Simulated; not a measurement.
Am3+, configuration [Rn] 5f5.5 7s0.5 (fractional occupations, a model configuration). Method: scalar-relativistic Kohn-Sham, LDA (Slater exchange, Perdew-Wang correlation), spin-unpolarised, spherical densities, finite nucleus; Fermi nuclear charge, rms radius 5.9048 fm; computed with a radial shooting solver on a logarithmic mesh with Libxc functionals.

Normalised radial functions P(r) = r R(r), r in bohr:

| r | 5d |
|---|---|
| 0.0007265 | 0.0000 |
| 0.0009926 | 0.0000 |
| 0.001367 | 0.0001 |
| 0.001882 | 0.0002 |
| 0.002592 | 0.0004 |
| 0.003542 | 0.0009 |
| 0.004877 | 0.0020 |
| 0.006716 | 0.0047 |
| 0.009249 | 0.0105 |
| 0.01264 | 0.0228 |
| 0.0174 | 0.0487 |
| 0.02396 | 0.0989 |
| 0.033 | 0.1866 |
| 0.04509 | 0.3132 |
| 0.06209 | 0.4558 |
| 0.0855 | 0.5141 |
| 0.1177 | 0.3344 |
| 0.1609 | -0.1285 |
| 0.2215 | -0.6368 |
| 0.3051 | -0.6338 |
| 0.4201 | 0.1103 |
| 0.574 | 1.0020 |
| 0.7904 | 1.2805 |
| 1.089 | 0.8587 |
| 1.499 | 0.3344 |
| 2.048 | 0.0759 |
| 2.82 | 0.0082 |
| 3.884 | 0.0003 |
| 5.348 | 0.0000 |
| 7.307 | 0.0000 |
| 10.06 | 0.0000 |

5d: eigenvalue -143.04 eV, 2 radial nodes at r = 0.149, 0.405 bohr, <r> = 0.821 bohr, 90 % of the charge inside 1.19 bohr.

Time and hardware: the calculation behind this took 0.21 s on one thread (processor not recorded).
